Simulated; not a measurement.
Results of a calculation; reference values are marked as such.
All-electron atom: Tb4+ in [Xe] 4f6 6p1 (not the ground configuration).

Code: a radial shooting solver on a logarithmic mesh with Libxc functionals. Model: scalar-relativistic Kohn-Sham, PBEsol, spin-polarised, spherical densities, finite nucleus; open shells are filled with parallel spins first (spin-orbit coupling, left out, can overturn this in heavy ions); Fermi nuclear charge, rms radius 5.06 fm.

Energy parts (eV):
total: -318372.32
kinetic: 342607.90
electron-nucleus: -774135.59
Hartree: 119947.63
exchange-correlation: -6792.27

Orbitals (lengths in bohr, moments of r in powers of bohr; <r^-3> diverges for s and p1/2):
| orbital | occ. | eigenvalue (eV) | <1/r> | <r^-3> |
|---|---|---|---|---|
| 1s up | 1 | -51896.46 | 73.06 | - |
| 1s down | 1 | -51896.44 | 73.06 | - |
| 2s up | 1 | -8660.606 | 16.96 | - |
| 2s down | 1 | -8660.516 | 16.96 | - |
| 2p up | 3 | -7704.849 | 15.80 | 12090 |
| 2p down | 3 | -7704.776 | 15.80 | 12090 |
| 3s up | 1 | -1977.681 | 6.229 | - |
| 3s down | 1 | -1974.888 | 6.236 | - |
| 3p up | 3 | -1682.884 | 5.849 | 2550 |
| 3p down | 3 | -1680.104 | 5.855 | 2556 |
| 3d up | 5 | -1297.879 | 5.549 | 342.7 |
| 3d down | 5 | -1295.734 | 5.555 | 343.6 |
| 4s up | 1 | -448.6852 | 2.642 | - |
| 4s down | 1 | -442.6703 | 2.641 | - |
| 4p up | 3 | -350.9742 | 2.431 | 581.0 |
| 4p down | 3 | -345.0453 | 2.429 | 579.3 |
| 4d up | 5 | -216.6959 | 2.156 | 66.20 |
| 4d down | 5 | -210.8794 | 2.151 | 65.84 |
| 5s up | 1 | -102.9961 | 1.081 | - |
| 5s down | 1 | -100.2307 | 1.064 | - |
| 5p up | 3 | -76.7356 | 0.9429 | 98.50 |
| 5p down | 3 | -74.6125 | 0.9267 | 93.92 |
| 4f up | 6 | -69.4248 | 1.695 | 10.21 |
| 4f down | 0 | -63.9979 | 1.671 | 9.963 |
| 6p up | 1 | -29.3077 | 0.4128 | 20.65 |

The highest occupied level is 6p up at -29.308 eV. The configuration is held as typed, so some empty levels lie below it. The electron density at the nucleus is 7.194e+05 e/bohr^3 (large components only). Spin moment in Bohr magnetons: 7. The spin density at the nucleus is 0.55 e/bohr^3 (1s -0.12, 2s -1.26, 3s -17.78, 4s 4.10, 5s 15.61). Summed over all electrons, <r^2> = 39.94 bohr^2, which gives a Langevin (diamagnetic) susceptibility term of -31.6 x 10^-6 cm^3/mol.

Timing: the run behind this took 0.25 s of wall time on one thread (processor not recorded).
